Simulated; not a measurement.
Po XLIII, 42 electrons, occupied as [Kr] 4d6. Calculated with a radial shooting solver on a logarithmic mesh with Libxc functionals: Dirac Kohn-Sham, PBE, spin-unpolarised, spherical densities, point nucleus; open shells are shared between the two j in proportion to 2j + 1.

Spin-orbit splittings of the eigenvalues, e(l+1/2) - e(l-1/2), with zeta = 2 splitting/(2l+1) and mean radii in bohr:

shell  occ.  splitting (eV)  zeta (eV)  <r> j=l-1/2  <r> j=l+1/2
2p        6               ?          ?      0.05290      0.06207
3p        6           563.4      375.6       0.1573       0.1733
3d       10           119.4      47.74       0.1502       0.1550
4p        6           174.4      116.3       0.3383       0.3631
4d        6           36.29      14.51       0.3518       0.3588

Estimate the 2p splitting.

Answer. 2457 eV (zeta = 1638 eV).

Timing: the run behind this needed 0.15 s of wall time on one thread (processor not recorded).
